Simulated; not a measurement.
hafnium atom (Hf), triplet (core potentials on Hf).

Here is a job for the program.
Input:
```yaml
crystal:
  periodic: [false, false, false]
  atoms:
    - {symbol: Hf, position_ang: [0.00000000, 0.00000000, 0.00000000]}
basis:
  gaussian:
    orbitals: def2-SVPD
hamiltonian:
  xc: pbe0
magnetization: {spin_polarized: true, initial_magnetization: 2}
```

Question: What does this run give for the <S^2>, number of basis functions, total energy?

Answer: 
The <S^2> is 2.003 and the number of basis functions comes out as 35. The total energy is -95.674760 Ry.
